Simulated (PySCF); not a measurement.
# The potential of point charges around Cu(AsMe3)(SH)

Species: Cu(AsMe3)(SH), `C[As](C)(C)->[Cu][SH]`. Coordinates (PBE0-D3(BJ)/def2-SVP, Å) and charges (e) from the PBE0/pcSseg-1 (pcSseg-2 on Cu) density (PySCF):

```
atom       x       y       z  Mulliken      IAO  Hirshfeld  ESP-fitted
 Cu1   0.096  -0.007  -2.326   +0.0980  +0.4416    +0.1114     +0.0072
 As2   0.061   0.015  -0.037   +0.0380  +0.6055    +0.3043     +0.6699
  C3  -1.293   1.110   0.824   -0.3825  -0.6186    -0.1604     -0.7814
  C4  -0.200  -1.683   0.870   -0.3829  -0.6188    -0.1606     -0.7702
  C5   1.677   0.658   0.828   -0.3817  -0.6170    -0.1596     -0.3577
  H6  -1.221   1.030   1.918   +0.1408  +0.1504    +0.0469     +0.2323
  H7  -2.287   0.778   0.496   +0.1574  +0.1644    +0.0517     +0.2221
  H8  -1.159   2.158   0.520   +0.1590  +0.1653    +0.0527     +0.2030
  H9  -1.175  -2.102   0.583   +0.1570  +0.1640    +0.0518     +0.2191
 H10   0.584  -2.385   0.554   +0.1592  +0.1655    +0.0524     +0.2000
 H11  -0.161  -1.554   1.961   +0.1408  +0.1502    +0.0469     +0.2284
 H12   2.523   0.025   0.528   +0.1592  +0.1653    +0.0527     +0.1149
 H13   1.879   1.687   0.497   +0.1594  +0.1654    +0.0528     +0.1135
 H14   1.570   0.635   1.922   +0.1410  +0.1505    +0.0472     +0.1059
 S15   0.177   0.010  -4.479   -0.4690  -0.7061    -0.3988     -0.5617
 H16  -1.106  -0.410  -4.591   +0.1062  +0.0723    +0.0086     +0.1548
```

Points outside the species (Å): A (-3.1, 3.9, -4.8); B (-1.8, 4.5, -0.6); C (3.0, -3.9, 3.7).

Problem. Find the potential V = 14.3996 V·Å × Σ q/r of each set of charges at these points.

Solution. In volts:

| point | nearest atom | distance (Å) | Mulliken | IAO | Hirshfeld | ESP-fitted |
| --- | --- | --- | --- | --- | --- | --- |
| A | H16 | 4.75 | -0.284 | -0.212 | -0.243 | -0.285 |
| B | H8 | 2.67 | +0.247 | +0.380 | +0.246 | +0.269 |
| C | H10 | 4.25 | +0.317 | +0.259 | +0.272 | +0.323 |

Problem. How far are the other sets from the ESP-fitted one at these points?

Solution. Root-mean-square difference: Mulliken 0.013 V, Hirshfeld 0.040 V, IAO 0.086 V. The ESP scheme fits charges at the nuclei, held to the total charge, to the electrostatic potential on points at 1.4 to 2.0 times the van der Waals radii.

Problem. What energy would a point charge of +3 e have at C in the field of the ESP charges, leaving out polarisation?

Solution. +0.970 eV = +93.6 kJ/mol, a repulsion.

Isolated species at its PBE0-D3(BJ)/def2-SVP geometry, gas phase. The calculation is non-relativistic, for arsenic too.

These values come from a run that also computed NMR shieldings. Hardware: one thread of an AMD EPYC, on a shared host. Cost: 2.8 min (grids of density and orbitals included), 1.4 GiB resident at most.
